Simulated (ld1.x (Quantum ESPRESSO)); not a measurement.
**Cutoff test, Pu (Z = 94), TM**

```json
{
 "Element": "plutonium",
 "Generator": "ld1.x (Quantum ESPRESSO) 7.5",
 "Type": "norm-conserving Troullier–Martins (Kleinman–Bylander form)",
 "Functional": "PBE",
 "Relativity": "scalar-relativistic",
 "Frozen core": "[Xe] 4f14 5d10 6s2",
 "Valence charge": "14",
 "Reference configuration": "5f6 6p6 6d0 7s2 7p0",
 "Partial waves": "7s (bound): rc 2.75 bohr; 6p (bound): rc 2.35 bohr; 6d (bound, empty): rc 3.70 bohr; 5f (bound): rc 1.35 bohr",
 "Local potential": "all-electron potential smoothed inside 3.35 bohr (lloc = -1)",
 "Core correction": "none"
}
```

The pseudo-atom Hamiltonian at the reference potential is diagonalised in spherical Bessel functions j_l(qr) that vanish at 20 bohr, with q² up to the cutoff. All-electron valence levels (Ry): 7s -0.2831, 6p -1.6449, 7p -0.0707, 6d -0.0967, 5f -0.1449.

Question: How do the lowest levels (Ry) of each channel move with the cutoff, and are there ghosts?

Answer:

```json
{"cutoff (Ry)": "8", "s #1": "-0.2804", "s #2": "-0.0832", "p #1": "-1.6242", "p #2": "-0.0677", "p #3": "0.0555", "d #1": "-0.0927", "d #2": "0.0545", "f #1": "0.0947", "f #2": "0.2046", "Σ f·Δε (mRy)": "1567.1"}
{"cutoff (Ry)": "18", "s #1": "-0.2827", "s #2": "-0.1233", "p #1": "-1.6408", "p #2": "-0.0685", "p #3": "0.0551", "d #1": "-0.0967", "d #2": "0.0540", "f #1": "0.0946", "f #2": "0.2045", "Σ f·Δε (mRy)": "1462.9"}
{"cutoff (Ry)": "40", "s #1": "-0.2831", "s #2": "-0.1249", "p #1": "-1.6449", "p #2": "-0.0687", "p #3": "0.0551", "d #1": "-0.0967", "d #2": "0.0540", "f #1": "0.0946", "f #2": "0.2038", "Σ f·Δε (mRy)": "1437.6"}
{"cutoff (Ry)": "60", "s #1": "-0.2831", "s #2": "-0.1251", "p #1": "-1.6450", "p #2": "-0.0687", "p #3": "0.0551", "d #1": "-0.0967", "d #2": "0.0540", "f #1": "0.0940", "f #2": "0.1870", "Σ f·Δε (mRy)": "1433.5"}
{"cutoff (Ry)": "110", "s #1": "-0.2831", "s #2": "-0.1251", "p #1": "-1.6450", "p #2": "-0.0687", "p #3": "0.0551", "d #1": "-0.0967", "d #2": "0.0540", "f #1": "-0.1399", "f #2": "0.0951", "Σ f·Δε (mRy)": "30.3"}
{"cutoff (Ry)": "180", "s #1": "-0.2831", "s #2": "-0.1251", "p #1": "-1.6450", "p #2": "-0.0687", "p #3": "0.0551", "d #1": "-0.0967", "d #2": "0.0540", "f #1": "-0.1449", "f #2": "0.0951", "Σ f·Δε (mRy)": "0.3"}
{"cutoff (Ry)": "400", "s #1": "-0.2831", "s #2": "-0.1251", "p #1": "-1.6450", "p #2": "-0.0687", "p #3": "0.0551", "d #1": "-0.0967", "d #2": "0.0540", "f #1": "-0.1449", "f #2": "0.0951", "Σ f·Δε (mRy)": "0.0"}
```

Result: no extra level below or beside the all-electron valence levels (s, p, d, f tested); 10 mRy is reached at 120 Ry and 1 mRy at 140 Ry.

Its largest configuration-test error is +808 meV.

Run time: the calculation behind this took 3.1 s of wall time on one thread (processor not recorded).
